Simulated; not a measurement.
Input (PBE0/6-31G*):

Input:
```yaml
crystal:
  periodic: [false, false, false]
  atoms:
    - {symbol: C, position_ang: [1.93247872, -0.08126440, 0.33074858]}
    - {symbol: C, position_ang: [0.69176641, -0.29335810, 0.02596781]}
    - {symbol: C, position_ang: [-0.61454548, -0.46758402, -0.12127848]}
    - {symbol: O, position_ang: [-1.56059938, 0.62372403, -0.10743010]}
    - {symbol: H, position_ang: [2.60144646, 0.10003207, -0.52662456]}
    - {symbol: H, position_ang: [-1.13045468, -1.41076118, -0.23471314]}
    - {symbol: H, position_ang: [-1.04439465, 1.37417593, 0.20815091]}
basis:
  gaussian:
    orbitals: 6-31G*
hamiltonian:
  xc: {name: PBE0}
total_charge: -1
```

Output:

```
Functional definition: PBE0
integrals: 0.02 GiB planned
789 factors; their error is unknown
mean field: 0.17 GiB planned
mean field evaluation 1: about -5193.5859 eV, gradient 3.5e1 eV
mean field evaluation 2: about -5185.2728 eV, gradient 6.3e1 eV
mean field evaluation 4: about -5197.0554 eV, gradient 3.6e0 eV
mean field evaluation 8: about -5197.0886 eV, gradient 2.6e-1 eV
mean field evaluation 16: about -5197.0735 eV, gradient 2.4e-5 eV
mean field -5197.07352127 eV, -190.9889292037 hartree, gradient 2.4e-5 eV, S^2 0.000000; 0 other end points of the search recorded, 0 dependent functions left out
reference -5197.07353732 eV, -190.9889297934 hartree; 15, 15 occupied and 51, 51 virtual orbitals, 789 factors
Total energy: -5197.07353732 eV, -190.9889297934 hartree
```
